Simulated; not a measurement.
Two members of one family (Series SnH2MeX), computed with an electronic-structure code in the gas phase; def2 core potentials for Sn, no spin–orbit coupling. Binding counts from free atoms in the multiplicity of their measured ground term, without zero-point energy. A dash marks a value that wasn't run or was left out as unsound. The structures are stationary points that may keep the symmetry of their start.

First: SnH2Me(OMe) (singlet, charge 0, PBE-D4/def2-SVP geometry).

Cartesian coordinates in Å:
```
Sn 0.4356 0.5612 0.5162
H 0.2498 0.1885 2.2050
H 2.1198 0.6804 0.0980
C -0.7492 2.2366 -0.1405
H -0.4817 3.1472 0.4303
H -1.8183 2.0026 0.0179
H -0.5679 2.4107 -1.2177
O -0.3476 -0.9769 -0.5372
C 0.1827 -2.2678 -0.3690
H 1.2647 -2.3503 -0.6466
H -0.3722 -2.9696 -1.0312
H 0.0844 -2.6626 0.6749
```

```json
{"level": "PBE-D4/def2-SVP", "HOMO (eV)": "-5.48", "LUMO (eV)": "-0.70", "gap (eV)": "4.78", "vertical triplet (eV)": "–", "binding per atom (eV)": "3.52"}
{"level": "PBE-D4/def2-TZVP", "HOMO (eV)": "-5.73", "LUMO (eV)": "-1.01", "gap (eV)": "4.72", "vertical triplet (eV)": "4.97", "binding per atom (eV)": "3.51"}
{"level": "r2SCAN-D4/def2-TZVP", "HOMO (eV)": "-6.04", "LUMO (eV)": "-0.67", "gap (eV)": "5.38", "vertical triplet (eV)": "5.14", "binding per atom (eV)": "3.47"}
{"level": "PBE0-D4/def2-SVP", "HOMO (eV)": "-7.09", "LUMO (eV)": "0.15", "gap (eV)": "7.24", "vertical triplet (eV)": "–", "binding per atom (eV)": "3.46"}
{"level": "r2SCAN0-D4/def2-TZVP", "HOMO (eV)": "-7.50", "LUMO (eV)": "0.03", "gap (eV)": "7.53", "vertical triplet (eV)": "–", "binding per atom (eV)": "3.42"}
```

Second: SnH2Me(vinyl) (singlet, charge 0, PBE-D4/def2-SVP geometry).

Cartesian coordinates in Å:
```
Sn -0.111 0.753 -0.613
H 0.394 1.181 -2.217
H -1.711 1.357 -0.322
C 1.290 1.589 0.822
H 1.329 2.690 0.717
H 2.300 1.174 0.646
H 0.968 1.333 1.850
C -0.205 -1.392 -0.412
C -1.329 -2.045 -0.060
H 0.714 -1.977 -0.598
H -2.280 -1.517 0.138
H -1.360 -3.145 0.047
```

Q: Estimate the same table for the second.

A: 
```csv
level,HOMO (eV),LUMO (eV),gap (eV),vertical triplet (eV),binding per atom (eV)
PBE-D4/def2-SVP,-6.45,-1.12,5.33,–,3.68
PBE-D4/def2-TZVP,-6.55,-1.33,5.22,4.24,3.67
r2SCAN-D4/def2-TZVP,-6.76,-1.11,5.65,3.94,3.62
PBE0-D4/def2-SVP,-7.60,-0.13,7.46,–,3.64
r2SCAN0-D4/def2-TZVP,-7.80,-0.22,7.58,–,3.59
```

Wall times with 12 atoms in the input: PBE-D4/def2-SVP single point (2 runs), 0.85 to 3 s each; PBE0-D4/def2-SVP single point (2 runs), 1.1 to 4.4 s each; PBE0-D4/def2-TZVP single point (2 runs), 2.7 to 8.1 s each; PBE-D4/def2-TZVP single point (5 runs), 1.6 to 10 s each; r2SCAN-D4/def2-TZVP single point (6 runs), 3.3 to 17 s each; r2SCAN0-D4/def2-TZVP single point (2 runs), 4.3 to 15 s each; PBE-D4/def2-SVP relaxation (2 runs), 8.5 to 85 s each. They ran on 4 threads of Arm Neoverse V2 or Intel Xeon at 2.5 GHz. Launch command: `dft run in.yaml --threads 4 --pin off --events-out ev --progress --plain --max-ram 3916MiB`. The times give a sense of scale, and aren't a controlled comparison. The hosts were shared with other jobs. The program was a development build.
